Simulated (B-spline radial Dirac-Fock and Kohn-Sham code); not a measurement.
## Atomic seaborgium: differential elastic cross section for electrons at 189 eV

Method: relativistic (Dirac) partial waves in the static field of the Dirac-Fock atom with Furness-McCarthy exchange, without polarisation or absorption potentials. Computed with a radial finite-basis atomic code. Below a few hundred eV the neglected polarisation potential matters, most of all at small angles.

Input of the calculation (task.json; shells as n, l, electrons):

```json
{"items": [{
  "Z": 106,
  "q": 0,
  "cfg": [[1, 0, 2], [2, 0, 2], [2, 1, 6], [3, 0, 2], [3, 1, 6], [3, 2, 10], [4, 0, 2], [4, 1, 6], [4, 2, 10], [4, 3, 14], [5, 0, 2], [5, 1, 6], [5, 2, 10], [5, 3, 14], [6, 0, 2], [6, 1, 6], [6, 2, 4], [7, 0, 2]],
  "A": 269,
  "rrms": 5.9666,
  "do": "elastic",
  "energies": [[189.0, 0]],
  "theta": [0, 10, 20, 30, 40, 50, 60, 70, 80, 90, 100, 110, 120, 130, 140, 150, 160, 170, 180]
}]}
```

Command: `python xray2_run.py task.json out`

| θ (°) | dσ/dΩ (a₀²/sr) | Sherman function |
| --- | --- | --- |
| 0 | 98.2 | 0.000 |
| 10 | 38.4 | 0.008 |
| 20 | 2.95 | -0.033 |
| 30 | 0.606 | -0.300 |
| 40 | 0.692 | 0.121 |
| 50 | 0.574 | 0.465 |
| 60 | 0.310 | 0.559 |
| 70 | 0.132 | -0.529 |
| 80 | 0.615 | -0.382 |
| 90 | 1.21 | -0.182 |
| 100 | 0.906 | -0.104 |
| 110 | 0.192 | 0.134 |
| 120 | 0.286 | 0.283 |
| 130 | 0.847 | 0.092 |
| 140 | 0.606 | 0.058 |
| 150 | 0.0718 | -0.409 |
| 160 | 1.21 | -0.065 |
| 170 | 3.96 | -0.017 |
| 180 | 5.49 | 0.000 |

Problem. What integrated cross sections go with this distribution?

Solution. The total elastic cross section is 17.9 a₀², the first transport cross section 8.99 a₀² and the second, weighted with (3/2) sin²θ, 7.84 a₀². The mean deflection is ⟨1 − cos θ⟩ = 0.503, and 26 % of the collisions scatter beyond 90°.

On this grid of angles the cross section has minima near 30°, 70°, 110°, 150°, from interference among the few low partial waves with large phase shifts.
